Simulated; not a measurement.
VC₆⁺, relaxed as a singlet with RKS PBE-D4/def2-SVP, starting from the GFN1-xTB geometry. Force threshold 0.02 eV/Å.

An occupied level lies above an empty one. Another isomer (singlet) lies 0.99 eV lower at PBE0-D4/def2-TZVP; other spin states weren't run for this one.

Start:

Cartesian coordinates in Å:
```
V -3.0078 -2.9046 -1.0097
C -0.8961 -0.8066 -0.1810
C 1.8541 1.8178 0.5822
C -1.7751 -1.6579 -0.4771
C 2.8486 2.5814 0.6257
C 0.0470 0.0552 0.0892
C 0.9291 0.9148 0.3707
```

```tsv
step	energy (eV)	largest force component (eV/Å)	SCF passes
1	-31869.9070	4.608	193
2	-31870.1596	1.397	143
3	-31870.2087	0.218	395
4	-31870.2099	0.061	97
5	-31870.2108	0.045	96
6	-31870.2111	0.021	93
7	-31870.2111	0.005	132
```

Force components are those of the run's own axes.

End:

Cartesian coordinates in Å:
```
V -3.044 -2.894 -0.921
C -0.877 -0.819 -0.230
C 1.894 1.785 0.535
C -1.821 -1.700 -0.481
C 2.837 2.669 0.791
C 0.043 0.045 0.025
C 0.969 0.915 0.280
```

By distances, no bond broke or formed. The bond that changes most is V1–C4, from 1.83 to 1.77 Å (atoms count from 1).

No frequencies were taken in this run, so the end may be a saddle point.

It took 48 s on 4 threads of Arm Neoverse V2 on a shared host.
